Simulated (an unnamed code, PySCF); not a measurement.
Gas-phase reaction (SMILES): F[C](F)(F)[Ge]([F])([F])[F] + F (HF) → [F][Ge]([F])([F])[F] + FC(F)F [fluoroform]; hydrogen fluoride cleaves one Ge-C bond, a model of a ligand-exchange step.

Structures are relaxed separately at B3LYP-D3(BJ)/def2-TZVP in the unnamed code, one conformer each, not searched for the lowest. Correlated levels leave the core frozen unless marked. No spin-orbit coupling. The frozen core is the preceding noble-gas configuration, with the filled d and f shells of earlier blocks. No relativistic terms. CBS marks a two-point X^-3 extrapolation of the correlation energy; Hartree-Fock from the larger set. Thermal terms are rigid-rotor harmonic-oscillator values from B3LYP-D3(BJ) frequencies (unnamed code or PySCF) at 298.15 K and 1 atm. 1 Eh = 627.5095 kcal/mol.

```
species                      E, CCSD(T)/CBS(cc-pVTZ,cc-pVQZ) (unnamed code) (Eh)  E, PBE/def2-TZVPD (unnamed code) (Eh)  H - E (Eh)
---------------------------  ---------------------------------------------  -------------------------------  ----------
F[C](F)(F)[Ge]([F])([F])[F]                                    -2712.42954                      -2713.66486     0.03089
F (HF)                                                          -100.39146                       -100.39521     0.01259
[F][Ge]([F])([F])[F]                                           -2474.85159                      -2476.02820     0.01633
FC(F)F                                                          -338.01857                       -338.06898     0.02949
```

**Question.** Work out ΔE and ΔH at 298.15 K at the first level, then ΔH at the second.

**Answer.** 
1. ΔE = [(-2474.85159) + (-338.01857)] - [(-2712.42954) + (-100.39146)] = -0.04916 Eh = -30.8 kcal/mol at CCSD(T)/CBS(cc-pVTZ,cc-pVQZ).
2. The terms H - E add up to 0.00234 Eh, so ΔH = (-0.04916 + (0.00234))×627.5095 = -29.4 kcal/mol.
3. At PBE/def2-TZVPD the same steps give ΔE = -23.3 and ΔH = -21.8 kcal/mol, a shift of +7.6 from the first level.
4. These values are not checked against measurement here, since the tables used lack a sound gas-phase enthalpy of formation for at least one species.
